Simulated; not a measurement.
Ideal-gas functions of C2H5BSi (`B1C=C[SiH2]1`) at 298.15 K and 1 bar, from a frequency run at PBE0-D4/def2-TZVP.

Molar mass 67.96 g/mol, point group C1 (symmetry number 1), electronic degeneracy 1, moments of inertia 40.604, 81.724, 112.573 u Å². Harmonic wavenumbers (cm⁻¹, unscaled): 150, 393, 554, 610, 626, 717, 728, 780, 846, 914, 974, 1008, 1060, 1081, 1314, 1486, 2198, 2222, 2654, 3131, 3163.

Use S(trans) = R[1.5 ln M + 2.5 ln T − 1.1517]; rotational temperatures θ = 24.2544 K / I; S(rot) = R[ln(√π/σ · √(T³/θAθBθC)) + 1.5]; for each mode x = 1.438777 ν̃/T, S = R[x/(eˣ − 1) − ln(1 − e⁻ˣ)] and H = RT x/(eˣ − 1); 1 cm⁻¹ = 0.0119627 kJ/mol; R = 8.31446 J/(mol·K).

Problem. By hand: the entropy, in J/(mol·K).

Solution. Translation 161.5. Rotation: θ = 0.5973, 0.2968, 0.2155 K, giving 101.9. Vibration, mode by mode: 11.18, 4.14, 2.24, 1.81, 1.70, 1.20, 1.15, 0.94, 0.72, 0.55, 0.43, 0.38, 0.31, 0.28, 0.11, 0.05, 0.00, 0.00, 0.00, 0.00, 0.00, in all 27.2. Electronic 0.0. Sum 290.6 J/(mol·K).

Problem. By hand: H − E and G − E in kJ/mol, counted from the electronic energy.

Solution. Zero-point energy ½ × 26609 × 0.0119627 = 159.2; thermal vibration 5.3; translation, rotation and pV give 4 RT = 9.9. H − E = 174.4 kJ/mol, and G − E = 174.4 − 298.15 × 290.6/1000 = 87.8 kJ/mol.

Vibration gives 9 % of the entropy. The sum counts one conformer and one mirror image; others add a mixing term.

Wall-clock times of runs on this molecule (9 atoms): PBE0-D4/def2-TZVP relaxation, 55 s; PBE0-D4/def2-TZVP vibrational analysis, 98 s. They ran on 2 threads of Arm Neoverse V2. The hosts were shared, so the times are rough. The program was a development build.
